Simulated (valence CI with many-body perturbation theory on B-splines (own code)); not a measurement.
**E1 transitions of Rg78+**

Level of theory: relativistic CI+MBPT: five valence electrons over a frozen Dirac-Fock core [Ar] 3d10, a basis of 9 s, 9 p, 8 d, 6 f, 3 g, 1 h functions for each j, with the one-electron correlation potential Σ1, the two-electron term Σ2, the three-electron term Σ3, Breit, model QED; selected CI, second order for the rest (own B-spline code, finite nucleus).

The last digits are not significant, and no measured levels were compared; by estimate large intervals hold to a few tenths of a per cent, small ones and those within an open d or f shell to about a per cent. Among the levels kept, up to 610 cm⁻¹ of a level comes from second order outside the variational space, and about a tenth of that is noise between levels of different J, which matters for small intervals. The start configuration was taken from a lighter ion of the sequence.

Lines 201 to 248 of 248 in falling wavelength, among levels below 126.19 Ry, chosen from the strongest by gf and those to the six lowest levels. Wavelengths and rates use the calculated energies. Electric multipoles are in the length gauge, E1 and E2 with the static RPA response of the core. Weak lines are less certain than strong ones. Lines between different terms over intervals too small for the method are left out, as are lines whose strength nearly cancels. Where a level lies close to another of its J and parity, the split of strength between their lines is uncertain. The highest levels of a list are the least certain.

Levels are named by their leading jj configuration (3d3/2^4 stands for four electrons in 3d with j = 3/2), which in mixed levels can hold well under half, so a name can repeat and another be missing. Letters in brackets count levels of one name in rising energy.

```
λ vac (nm)                               Upper                       Lower   A (s⁻¹)  S (a.u.)
     1.098  (4s 4p1/2^2 4p3/2 4d3/2) J=5/2 [b]  (4s^2 4p1/2^2 4d3/2) J=3/2  2.44e+13  9.56e-02
     1.098  (4s 4p1/2^2 4p3/2 4d5/2) J=3/2 [b]  (4s^2 4p1/2^2 4d5/2) J=5/2  1.43e+13  3.73e-02
     1.097  (4s 4p1/2^2 4p3/2 4d3/2) J=1/2 [b]  (4s^2 4p1/2^2 4d3/2) J=3/2  1.98e+13  2.58e-02
     1.094  (4s 4p1/2^2 4p3/2 4d5/2) J=5/2 [b]  (4s^2 4p1/2^2 4d5/2) J=5/2  1.25e+13  4.84e-02
     1.054  (4s^2 4p1/2 4d3/2 4d5/2) J=7/2 [a]  (4s^2 4p1/2^2 4d5/2) J=5/2  1.19e+10  5.52e-05
     1.051  (4s^2 4p1/2 4d3/2 4d5/2) J=5/2 [a]  (4s^2 4p1/2^2 4d5/2) J=5/2  1.07e+12  3.69e-03
     1.050  (4s^2 4p1/2 4p3/2 4d3/2) J=5/2 [a]  (4s^2 4p1/2^2 4p3/2) J=3/2  9.13e+09  3.13e-05
     1.048  (4s^2 4p1/2 4p3/2 4d3/2) J=3/2 [a]  (4s^2 4p1/2^2 4p3/2) J=3/2  2.01e+12  4.58e-03
     1.048  (4s^2 4p1/2 4p3/2 4d3/2) J=1/2 [a]  (4s^2 4p1/2^2 4p3/2) J=3/2  1.54e+09  1.75e-06
     1.046  (4s^2 4p1/2 4d3/2 4d5/2) J=3/2 [a]  (4s^2 4p1/2^2 4d5/2) J=5/2  4.76e+11  1.07e-03
     1.044          (4s^2 4p1/2 4d3/2^2) J=5/2  (4s^2 4p1/2^2 4d3/2) J=3/2  1.66e+13  5.59e-02
     1.031  (4s^2 4p1/2 4p3/2 4f5/2) J=7/2 [a]  (4s^2 4p1/2^2 4d5/2) J=5/2  4.73e+11  2.04e-03
     1.031  (4s^2 4p1/2 4p3/2 4f5/2) J=5/2 [a]  (4s^2 4p1/2^2 4d5/2) J=5/2  3.68e+11  1.19e-03
     1.029  (4s^2 4p1/2 4p3/2 4f5/2) J=7/2 [b]  (4s^2 4p1/2^2 4d5/2) J=5/2  2.68e+13  1.15e-01
     1.028  (4s^2 4p1/2 4p3/2 4f5/2) J=3/2 [a]  (4s^2 4p1/2^2 4d5/2) J=5/2  3.73e+11  8.01e-04
     1.026  (4s^2 4p1/2 4p3/2 4f5/2) J=5/2 [b]  (4s^2 4p1/2^2 4d5/2) J=5/2  2.05e+13  6.56e-02
     1.019  (4s^2 4p1/2 4p3/2 4d3/2) J=5/2 [b]  (4s^2 4p1/2^2 4p3/2) J=3/2  4.15e+13  1.30e-01
     1.017  (4s^2 4p1/2 4p3/2 4f5/2) J=3/2 [b]  (4s^2 4p1/2^2 4d5/2) J=5/2  1.37e+13  2.85e-02
     1.015          (4s^2 4p1/2 4d3/2^2) J=1/2  (4s^2 4p1/2^2 4d3/2) J=3/2  4.03e+13  4.16e-02
     1.015  (4s^2 4p1/2 4p3/2 4d3/2) J=3/2 [b]  (4s^2 4p1/2^2 4p3/2) J=3/2  6.20e+13  1.28e-01
     1.014  (4s^2 4p1/2 4p3/2 4d3/2) J=1/2 [b]  (4s^2 4p1/2^2 4p3/2) J=3/2  4.84e+13  4.98e-02
     1.013  (4s^2 4p1/2 4d3/2 4d5/2) J=5/2 [b]  (4s^2 4p1/2^2 4d5/2) J=5/2  3.20e+13  9.85e-02
     1.011  (4s^2 4p1/2 4d3/2 4d5/2) J=3/2 [b]  (4s^2 4p1/2^2 4d5/2) J=5/2  3.95e+13  8.06e-02
     1.009          (4s^2 4p1/2 4d3/2^2) J=3/2  (4s^2 4p1/2^2 4d3/2) J=3/2  7.59e+13  1.54e-01
     1.004  (4s^2 4p1/2 4d3/2 4d5/2) J=7/2 [b]  (4s^2 4p1/2^2 4d5/2) J=5/2  2.25e+13  8.99e-02
    0.9742  (4s 4p1/2^2 4p3/2 4d5/2) J=5/2 [a]  (4s^2 4p1/2^2 4d3/2) J=3/2  6.36e+06  1.74e-08
    0.9658  (4s 4p1/2^2 4p3/2 4d5/2) J=3/2 [a]  (4s^2 4p1/2^2 4d3/2) J=3/2  5.63e+11  1.00e-03
    0.9522      (4s 4p1/2^2 4p3/2 4d5/2) J=1/2  (4s^2 4p1/2^2 4d3/2) J=3/2  6.39e+10  5.44e-05
    0.9497  (4s 4p1/2^2 4p3/2 4d5/2) J=3/2 [b]  (4s^2 4p1/2^2 4d3/2) J=3/2  4.08e+09  6.90e-06
    0.9465  (4s 4p1/2^2 4p3/2 4d5/2) J=5/2 [b]  (4s^2 4p1/2^2 4d3/2) J=3/2  6.76e+09  1.70e-05
    0.9142  (4s^2 4p1/2 4d3/2 4d5/2) J=5/2 [a]  (4s^2 4p1/2^2 4d3/2) J=3/2  2.13e+09  4.82e-06
    0.9142  (4s^2 4p1/2 4p3/2 4d5/2) J=3/2 [a]  (4s^2 4p1/2^2 4p3/2) J=3/2  4.44e+10  6.69e-05
    0.9119  (4s^2 4p1/2 4p3/2 4d5/2) J=5/2 [a]  (4s^2 4p1/2^2 4p3/2) J=3/2  4.93e+10  1.11e-04
    0.9104  (4s^2 4p1/2 4d3/2 4d5/2) J=3/2 [a]  (4s^2 4p1/2^2 4d3/2) J=3/2  4.04e+10  6.02e-05
    0.9085      (4s^2 4p1/2 4d3/2 4d5/2) J=1/2  (4s^2 4p1/2^2 4d3/2) J=3/2  9.84e+06  7.29e-09
    0.9018  (4s^2 4p1/2 4p3/2 4d5/2) J=5/2 [b]  (4s^2 4p1/2^2 4p3/2) J=3/2  6.14e+09  1.33e-05
    0.8988  (4s^2 4p1/2 4p3/2 4f5/2) J=5/2 [a]  (4s^2 4p1/2^2 4d3/2) J=3/2  5.88e+08  1.26e-06
    0.8972  (4s^2 4p1/2 4p3/2 4f5/2) J=3/2 [a]  (4s^2 4p1/2^2 4d3/2) J=3/2  3.50e+09  4.99e-06
    0.8964  (4s^2 4p1/2 4p3/2 4d5/2) J=3/2 [b]  (4s^2 4p1/2^2 4p3/2) J=3/2  9.64e+10  1.37e-04
    0.8956  (4s^2 4p1/2 4p3/2 4f5/2) J=5/2 [b]  (4s^2 4p1/2^2 4d3/2) J=3/2  1.68e+10  3.58e-05
    0.8953      (4s^2 4p1/2 4p3/2 4d5/2) J=1/2  (4s^2 4p1/2^2 4p3/2) J=3/2  1.40e+11  9.90e-05
    0.8885  (4s^2 4p1/2 4p3/2 4f5/2) J=3/2 [b]  (4s^2 4p1/2^2 4d3/2) J=3/2  1.99e+09  2.75e-06
    0.8852  (4s^2 4p1/2 4d3/2 4d5/2) J=5/2 [b]  (4s^2 4p1/2^2 4d3/2) J=3/2  3.54e+09  7.28e-06
    0.8848      (4s^2 4p1/2 4p3/2 4f5/2) J=1/2  (4s^2 4p1/2^2 4d3/2) J=3/2  2.17e+10  1.48e-05
    0.8841  (4s^2 4p1/2 4d3/2 4d5/2) J=3/2 [b]  (4s^2 4p1/2^2 4d3/2) J=3/2  1.29e+10  1.76e-05
    0.7345          (4s 4p1/2^2 4d3/2^2) J=3/2  (4s^2 4p1/2^2 4p3/2) J=3/2  9.31e+07  7.29e-08
    0.7302          (4s 4p1/2^2 4d3/2^2) J=5/2  (4s^2 4p1/2^2 4p3/2) J=3/2  2.16e+10  2.49e-05
    0.7246          (4s 4p1/2^2 4d3/2^2) J=1/2  (4s^2 4p1/2^2 4p3/2) J=3/2  6.50e+09  2.44e-06
```

Run time: the run behind this took 4.2 min on one thread of Arm Neoverse V1. The host was shared with other jobs.
